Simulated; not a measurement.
Species: Bh6+. Configuration: [Rn] 5f14 6d1. Calculated with a radial shooting solver on a logarithmic mesh with Libxc functionals: scalar-relativistic Kohn-Sham, BLYP, spin-polarised, spherical densities, finite nucleus; open shells are filled with parallel spins first (spin-orbit coupling, left out, can overturn this in heavy ions); Fermi nuclear charge, rms radius 5.97 fm (estimated from 0.836 A^(1/3) + 0.57 fm).

Radial electron density D(r) = 4 pi r^2 rho(r):

```
   r/bohr * D(r) (the largest magnitude, 220, reaches the edge; | marks zero)
0.0007354 |        *
0.0009887 |            *
 0.001329 |                *
 0.001787 |                     *
 0.002403 |                           *
  0.00323 |                                 *
 0.004343 |                                      *
 0.005839 |                                        *
 0.007914 |                                       *
  0.01064 |                                   *
  0.01431 |                                  *
  0.01923 |                                       *
  0.02586 |                                                 *
  0.03477 |                                                      *
  0.04674 |                                               *
  0.06284 |                                           *
  0.08449 |                                                   *
   0.1145 |                                                  *
    0.154 |                                    *
    0.207 |                                        *
   0.2783 |                                   *
   0.3741 |                  *
    0.503 |               *
   0.6763 |             *
   0.9093 |       *
    1.222 |   *
    1.657 |*
    2.228 *
    2.995 *
    4.026 *
```

D(r) has 5 maxima, at r = 0.00603, 0.0334, 0.0968, 0.230, 0.528 bohr, and minima at 0.0133, 0.0594, 0.165, 0.446 bohr, inside which lie 1.79, 10.58, 30.23, 62.95 electrons.

Cost: the calculation behind this took 0.39 s on one thread (processor not recorded).
